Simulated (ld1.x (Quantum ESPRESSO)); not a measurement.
# silver (Ag): TM pseudisation with LDA (PZ), fully relativistic reference atom.

```
Element                 : silver
Generator               : ld1.x (Quantum ESPRESSO) 7.5
Type                    : norm-conserving Troullier–Martins (Kleinman–Bylander form)
Functional              : LDA (PZ)
Relativity              : fully relativistic
Frozen core             : [Ar] 3d10
Valence charge          : 19
Reference configuration : 4s2 4p6 4d10 5s0 5p0 (charge +1)
Partial waves           : 4p (bound): rc 1.16 bohr; 4d (bound): rc 1.32 bohr; 4s (bound): rc 1.32 bohr
Local potential         : the s channel
Core correction         : Bessel-smoothed model core, default radius (core density twice the valence density)
```

Open shells are filled in proportion to 2j + 1 (rel_dist='average').

**Question.** Does the generator finish with these settings?

**Answer.** Yes, a potential is produced.

**Question.** What does a ghost test show?

**Answer.** No extra level below or beside the all-electron valence levels (p1/2, p3/2, d3/2, d5/2, s, f tested).

**Question.** Tests: 4s2 4p6 4d10 5s1 5p0; 4s2 4p6 4d9 5s0 5p0; 4s2 4p6 4d8 5s0 5p0; 4s2 4p6 4d10 5s0.5 5p0; 4s2 4p6 4d9 5s1 5p1; 4s2 4p6 4d9 5s2 5p0; 4s1 4p6 4d10 5s1 5p0. Which has the largest error in its energy relative to the reference configuration, and how large is it?

**Answer.** 4s2 4p6 4d9 5s2 5p0, with +1759 meV (all-electron minus pseudo) on -4.14 eV.

Run time: the run behind this needed 1.9 s on one thread (processor not recorded).
